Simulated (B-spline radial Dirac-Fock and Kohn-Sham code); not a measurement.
## Subshell cross sections of Ac⁷⁺, photon energy 1570 eV

System: the Ac⁷⁺ ion, configuration [Xe] 4f14 5d10 6s2 6p2.

Calculated with an atomic code on a B-spline grid, using independent-particle photoionisation in a Dirac-Hartree-Slater potential with a Latter tail, all multipoles, thresholds from Dirac-Fock ΔSCF. The asymmetry parameter β is from the dipole term alone. Kinetic energies are from the vacuum level. Open shells are spread statistically over j, without multiplet splitting.

The last column is dσ/dΩ = σ/(4π) · [1 − (β/2) P₂(cos θ)] at θ = 0° from the beam of unpolarised light.

```csv
subshell,electrons,binding (eV),kinetic (eV),σ (kb),β,dσ/dΩ (kb/sr)
4s,2,1366.3,203.7,26.2,1.60,0.418
4p1/2,2,1211.3,358.7,25.2,0.85,1.15
4p3/2,4,1020.1,549.9,96.8,1.02,3.79
4d3/2,4,771.0,799.0,137,0.82,6.46
4d5/2,6,735.6,834.4,205,1.05,7.73
4f5/2,6,406.8,1163.2,203,0.98,8.24
4f7/2,8,398.2,1171.8,258,0.99,10.4
5s,2,367.3,1202.7,8.87,1.73,0.0961
5p1/2,2,306.5,1263.5,8.43,1.48,0.175
5p3/2,4,263.8,1306.2,25.1,1.40,0.595
5d3/2,4,171.7,1398.3,25.9,1.16,0.868
5d5/2,6,165.4,1404.6,37.7,1.32,1.03
6s,2,118.0,1452.0,2.18,1.75,0.0221
6p1/2,0.67,100.7,1469.3,0.648,1.54,0.0118
6p3/2,1.33,91.61,1478.4,1.88,1.46,0.0408
```

Branching ratios of the spin-orbit partners (statistical value in brackets): 4p 3.84 (2.00), 4d 1.49 (1.50), 4f 1.27 (1.33), 5p 2.98 (2.00), 5d 1.46 (1.50), 6p 2.91 (2.00).

Run: 9.5 s of CPU time on 1 thread of Neoverse-N1 (shared host), peak memory 0.40 GiB.
